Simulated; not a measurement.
Isoelectronic series with 76 electrons, each ion in its NIST ground configuration. Method: non-relativistic Kohn-Sham, r2SCAN, spin-polarised, spherical densities, point nucleus; open shells are filled with parallel spins first (spin-orbit coupling, left out, can overturn this in heavy ions); meta-GGA in the generalised Kohn-Sham scheme; computed with a radial shooting solver on a logarithmic mesh with Libxc functionals. Total energies (hartree) and orbital eigenvalues (eV) (* marks an orbital that is empty in some or all of the ions):

ion    configuration  E (hartree)     6s up*   5f down*     5f up*    5d down      5d up
Rf28+  [Xe] 4f14 5d8  -34032.1537  -589.2219  -686.3390  -690.3440  -855.5426  -859.7963
Db29+  [Xe] 4f14 5d8  -34791.7040  -622.4337  -729.8084  -733.8912  -903.5167  -907.8546
Sg30+  [Xe] 4f14 5d8  -35559.9221  -656.4368  -774.4316  -778.5912  -952.6225  -957.0443
Bh31+  [Xe] 4f14 5d8  -36336.8068  -691.2294  -820.2049  -824.4403  -1002.858  -1007.363
Hs32+  [Xe] 4f14 5d8  -37122.3568  -726.8096  -867.1249  -871.4353  -1054.220  -1058.809
Mt33+  [Xe] 4f14 5d8  -37916.5712  -763.1760  -915.1883  -919.5729  -1106.707  -1111.380
Ds34+  [Xe] 4f14 5d8  -38719.4488  -800.3271  -964.3923  -968.8504  -1160.318  -1165.073

Timing: 7 timed runs behind this took 0.21 to 0.22 s of wall time each (median 0.22 s), on one thread (processor not recorded).
